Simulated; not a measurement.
Saddle point of C2H8OSi, singlet (C₂H₆Si (C[Si]C) + H₂O → C₂H₈OSi (C[SiH](C)O); bonds formed: Si1–H4; dative contacts that become bonds: Si1–O5; bonds broken: H4–O5), PBE0-D4/def2-TZVP structure:

Si1  (-0.676, 0.312, 0.213)
C2  (0.856, 1.253, 0.750)
C3  (-0.215, -1.512, 0.305)
H4  (-1.667, 0.844, -1.001)
O5  (-0.666, 0.630, -1.689)
H6  (1.735, 0.891, 0.206)
H7  (0.751, 2.325, 0.574)
H8  (1.034, 1.105, 1.820)
H9  (0.720, -1.700, -0.235)
H10  (-0.996, -2.160, -0.099)
H11  (-0.057, -1.806, 1.348)
H12  (-0.819, -0.182, -2.191)
(Å)

Energies are electronic, without zero-point energy. Barriers and step energies count from the start structure reached by relaxing down the imaginary mode; all methods use the PBE0-D4 structures, on which another method's saddle can fall below an end. Program: an electronic-structure code. Basis: def2-TZVPP, with def2-QZVPP for the basis limit. Cores are frozen in the correlated methods. B3LYP uses VWN-RPA correlation. Extrapolation: Hartree–Fock as exp(−7.88 √X), correlation as X^−2.97.

```tsv
method	barrier (eV)	step energy (eV)
SPW92	?	-2.695
PBE-D4	0.473	-2.677
BLYP-D4	0.570	-2.706
r2SCAN-D4	0.503	-2.969
B97M-V	0.671	-2.902
PBE0-D4	?	-2.836
B3LYP-D4	0.703	-2.848
r2SCAN0-D4	0.674	-3.018
BHLYP-D4	?	-3.018
CAM-B3LYP-D4	0.747	-2.952
wB97X-V	0.759	-2.964
wB97M-V	0.807	-2.809
B2PLYP	0.708	-2.932
PBE-QIDH	0.750	-2.992
RPA on PBE	0.762	-2.801
HF	1.307	-3.190
MP2	0.712	-2.989
CCSD	0.908	-2.919
CCSD(T)	0.800	-2.873
```

Question: Fill in the withheld barriers. (An estimate is asked for; the value comes from the calculation.)

Answer: Computed: PBE0-D4 0.658; BHLYP-D4 0.923; SPW92 0.351 eV. Each is the energy of the saddle less that of the start structure, by the same method.

For comparison, the barrier by CCSD(T) at an estimated basis limit (MP2 extrapolated from triple and quadruple zeta, plus CCSD(T) − MP2 in triple zeta) is 0.768 eV.

T1 diagnostic: at most 0.014. The restricted Hartree–Fock reference is unstable towards an unrestricted one at one or more of these structures.

Losses and insertions of silylenes and their heavier kin drive the gas-phase chemistry of silicon and germanium vapour deposition.

For scale, one of the runs: CCSD(T)/def2-TZVPP, 247 basis functions, launched by `dft run in.yaml --threads 4 --pin off --events-out ev --progress --plain --max-ram 9574MiB`. Time: 2.1 min of wall clock on 4 CPU threads of an Intel Xeon; the host was shared. Peak host memory: 5.1 GiB.
